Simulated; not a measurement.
Results of a calculation; reference values are marked as such.
N+, 6 electrons, occupied as [He] 2s2 2p2. Level of theory: scalar-relativistic Kohn-Sham, r2SCAN, spin-polarised, spherical densities, finite nucleus; open shells are filled with parallel spins first; meta-GGA in the generalised Kohn-Sham scheme; Fermi nuclear charge, rms radius 2.5582 fm (a radial shooting solver on a logarithmic mesh with Libxc functionals).

Normalised radial functions P(r) = r R(r), r in bohr:

r        2s down   2p up
0.02034   0.1447  0.0045
0.02504   0.1721  0.0067
0.03083   0.2032  0.0100
0.03766   0.2360  0.0145
0.04637   0.2724  0.0213
0.05709   0.3094  0.0312
0.07029   0.3442  0.0452
0.08654   0.3729  0.0649
0.1066    0.3899  0.0922
0.1312    0.3882  0.1291
0.1615    0.3596  0.1780
0.1989    0.2961  0.2407
0.2448    0.1911  0.3182
0.3015    0.0428  0.4095
0.3712   -0.1428  0.5132
0.457    -0.3572  0.6231
0.5626   -0.5756  0.7272
0.6927   -0.7620  0.8115
0.8529   -0.8821  0.8563
1.042    -0.9122  0.8472
1.283    -0.8464  0.7779
1.579    -0.6987  0.6539
1.944    -0.5072  0.4954
2.394    -0.3176  0.3315
2.947    -0.1671  0.1911
3.629    -0.0713  0.0925
4.468    -0.0238  0.0362

2s down: eigenvalue -30.241 eV, 1 radial node at r = 0.317 bohr, <r> = 1.28 bohr, 90 % of the charge inside 2.02 bohr. 2p up: eigenvalue -22.520 eV, 0 radial nodes, <r> = 1.25 bohr, 90 % of the charge inside 2.08 bohr.

The run behind this took 0.14 s of wall time on one thread (processor not recorded).
